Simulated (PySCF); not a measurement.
HF2O (SMILES F[OH+]F), charge +1, singlet, geometry from GFN2-xTB. Base run: HF/def2-SV(P) run with PySCF.

PySCF was given this input:
```python
from pyscf import gto, scf

mol = gto.M(
    atom='''
F    -0.021022    1.090998   -0.294972
O     0.159189    0.002840    0.494662
F    -0.050006   -1.095741   -0.273088
H    -0.634258    0.019968    1.155242
''',
    basis='def2-sv(p)',
    charge=1,
    spin=0,
    verbose=4,
)

mf = scf.RHF(mol)
mf.kernel()
```

Variants of this job, named by their change:

```csv
change,basis functions,E (Eh),HOMO (eV),HOMO-LUMO gap (eV)
base,44,-273.38351,-26.28,21.00
basis = cc-pVDZ-DK; relativity = spin-free X2C,47,-273.86668,-26.09,20.73
basis = jorge-DZP-DKH; relativity = none,50,-273.67423,-26.15,20.78
basis = jorge-DZP-DKH; relativity = spin-free X2C,50,-273.91703,-26.13,20.76
basis = ANO-RCC-VDZP; relativity = spin-free X2C,47,-273.95843,-26.06,20.69
basis = ANO-RCC-VDZP; relativity = none,47,-273.70017,-26.08,20.71
basis = ANO-RCC-VDZP; relativity = spin-free X2C; nucleus = Gaussian (with nucmod='G'),47,-273.95837,-26.06,20.69
basis = cc-pVDZ-DK; relativity = spin-free X2C; nucleus = Gaussian (with nucmod='G'),47,-273.86662,-26.09,20.73
basis = cc-pVDZ-DK; relativity = none,47,-273.61963,-26.09,20.75
basis = jorge-DZP-DKH; relativity = spin-free X2C; nucleus = Gaussian (with nucmod='G'),50,-273.91698,-26.13,20.76
```

Totals shift with the method and basis; they matter in differences.

Basis sets contracted for a relativistic Hamiltonian are a mismatch without it, so the rows without relativity aren't non-relativistic limits. No row has spin-orbit coupling; sets with core potentials leave out the core electrons.
